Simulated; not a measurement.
Reactions of H7NSSi2, SMILES `N[SiH2]S[SiH3]`.

Isolated molecules relaxed with PBE0-D4/def2-TZVP; ΔE leaves out vibrations. CBS: MP2 limit from def2 TZ/QZ plus the TZ coupled-cluster correction, frozen cores. This one scheme is used for every species. Elements past krypton have def2 core potentials. For Ge, Te outer-core shells are correlated without core-valence functions, which leaves a few kJ/mol of doubt a bond. Scalar relativity is left out up to krypton. One conformer a species, not always the lowest. Close contacts that the SMILES don't draw, and that count in the energies: S···Al 2.50 Å in `N[SiH2][AlH][SiH2]S`.

Problem. Order these by ΔE at CCSD(T)/CBS, lowest first. (Estimate.)
A. `N[SiH2]S[SiH3]` → `N[SiH2]S` + `[SiH2]`
B. `N[SiH2]S[SiH3]` + `[OH][AlH][SiH3]` → `[SiH3][O][AlH][SiH3]` + `N[SiH2]S`
C. `N[SiH2]S[SiH3]` + `[OH][GeH]([F])[F]` → `N[SiH2]S[SiH2]F` + `[OH][GeH2][F]`
D. `N[SiH2]S[SiH3]` + `CBC(O)(F)F` → `N[SiH2]C(O)(F)F` + `CBS[SiH3]`
E. `N[SiH2]S[SiH3]` + `B[TeH]` → `B[Te][SiH2]N` + `[SiH3]S`
F. `N[SiH2]S[SiH3]` + `NC[SiH2]S` → `NC[SiH2]S[SiH3]` + `N[SiH2]S`
G. `N[SiH2]S[SiH3]` + `[AlH2][SiH2]S` → `N[SiH2][AlH][SiH2]S` + `[SiH3]S`
H. `N[SiH2]S[SiH3]` + H–F → `F[SiH2]S[SiH3]` + NH₃

Solution. H (-81.0 kJ/mol), C (-66.0 kJ/mol), B (-43.1 kJ/mol), D (-16.3 kJ/mol), F (+1.4 kJ/mol), E (+12.9 kJ/mol), G (+58.7 kJ/mol), A (+300.2 kJ/mol).

Largest T1 diagnostic: 0.015, for `B[TeH]`.

Wall times of runs on species here (2 to 14 atoms): PBE0-D4/def2-TZVP relaxation (21 runs), 0.76 s to 2 min each on 2 to 4 threads, plus one NVIDIA H100 GPU for one of the runs; PBE0-D4/def2-TZVP vibrational analysis (14 runs), 0.9 s to 8.5 min each on 2 to 4 threads. They ran on various AMD EPYC and Arm Neoverse processors (where recorded). Some hosts and some GPUs were shared, and the program was a development build.
